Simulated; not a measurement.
Cost against result

Saddle point of C2H9BS, singlet (C₂H₇B ([CH3][BH][CH3]) + H₂S → C₂H₇BS ([CH3][B]([CH3])[SH]) + H₂; bonds formed: H2–H5; dative contacts that become bonds: B1–S6; bonds broken: B1–H2, H5–S6), PBE0-D4/def2-TZVP structure:

B1  (0.029, -0.188, 0.168)
H2  (-0.078, -1.326, 0.769)
C3  (-0.054, -0.400, -1.397)
C4  (1.175, 0.650, 0.873)
H5  (-0.983, -0.713, 1.036)
S6  (-1.770, 0.646, 0.874)
H7  (-0.118, 0.564, -1.910)
H8  (0.853, -0.898, -1.757)
H9  (-0.904, -1.007, -1.721)
H10  (1.055, 0.750, 1.956)
H11  (2.146, 0.176, 0.699)
H12  (1.225, 1.659, 0.453)
H13  (-2.576, 0.087, -0.043)
(Å)

Barriers are electronic and count from the start structure reached by relaxing down the imaginary mode.

Program: an electronic-structure code. Basis: as named in each row. Cores are frozen in the correlated methods. B3LYP uses VWN-RPA correlation. Extrapolation: Hartree–Fock as exp(−7.88 √X), correlation as X^−2.97.

Times are rough, for one single point on 4 threads of a shared host (Arm Neoverse V2).

The estimate by CCSD(T) at an estimated basis limit (MP2 extrapolated from triple and quadruple zeta, plus CCSD(T) − MP2 in triple zeta) is 15.84 kcal/mol.

```tsv
method	basis	time (s)	barrier (kcal/mol)	method less estimate
HF	STO-3G	under 1	57.79	41.94
PBE-D4	STO-3G	under 1	31.64	15.80
SPW92	def2-SVP	under 1	4.36	-11.49
B3LYP-D4	6-31G	under 1	14.96	-0.88
PBE-D4	def2-SVP	under 1	8.11	-7.73
PBE0-D4	def2-SVP	under 1	11.14	-4.71
SPW92	def2-TZVPP	1	6.31	-9.53
PBE-D4	def2-TZVPP	2	9.76	-6.09
BLYP-D4	def2-TZVPP	2	13.45	-2.39
B3LYP-D4	def2-TZVPP	2	15.19	-0.65
BHLYP-D4	def2-TZVPP	2	18.72	2.87
PBE0-D4	def2-TZVPP	2	12.36	-3.49
CAM-B3LYP-D4	def2-TZVPP	2	16.33	0.48
wB97M-V	def2-SVP	3	13.87	-1.98
CCSD(T)	def2-SVP	3	17.30	1.46
r2SCAN-D4	def2-TZVPP	3	11.33	-4.51
r2SCAN0-D4	def2-TZVPP	4	13.37	-2.47
B2PLYP	def2-TZVPP	4	15.73	-0.12
RPA on PBE	def2-TZVPP	4	16.98	1.14
PBE-QIDH	def2-TZVPP	5	14.57	-1.27
wB97X-V	def2-TZVPP	6	16.23	0.39
wB97M-V	def2-TZVPP	7	15.68	-0.17
B97M-V	def2-TZVPP	8	11.86	-3.99
MP2	def2-QZVPP	19	14.53	-1.31
CCSD(T)	def2-TZVPP	95	16.43	0.58
```

All methods are single points on the PBE0-D4 structures.

The T1 diagnostic stays at or below 0.012.

Labels in which every atom is bracketed show which atoms are joined, not bond orders.
